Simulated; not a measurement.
Spin states of [TeCl]+ (Cl[Te+]). Each multiplicity (1, 3) was relaxed separately, from its own PBE0/def2-TZVP with def2 ECPs geometry; that of the singlet:

```xyz
2

Te    -0.6432    -0.6750    -0.6024
Cl     0.6432     0.6750     0.6024
```

Charge 1. Energies are electronic, without zero-point terms. Only these multiplicities were tried. The multiplicity alone is fixed; the spatial state is the one that the search reached.

Results with frozen-core CCSD(T)/def2-TZVP with def2 ECPs (unrestricted):

| state | ΔE (kcal/mol) | <S²> of the reference | point group | bonding | Hessian |
|---|---|---|---|---|---|
| broken-symmetry M_S = 0 state | 7.4 | 1.03 | C∞v | same bonds | minimum |
| triplet | 0.0 | 2.02 | C∞v | same bonds | minimum |

- broken-symmetry M_S = 0 state: Bond lengths (Å): Te1–Cl2 2.235.
- triplet: Bond lengths (Å): Te1–Cl2 2.236.

Frozen orbitals beyond the core potentials: 9. Spin–orbit coupling is left out, which matters for heavy atoms.
broken-symmetry M_S = 0 state: With <S²> = 1.03 for the reference, this M_S = 0 solution mixes singlet and triplet and is not a pure singlet.
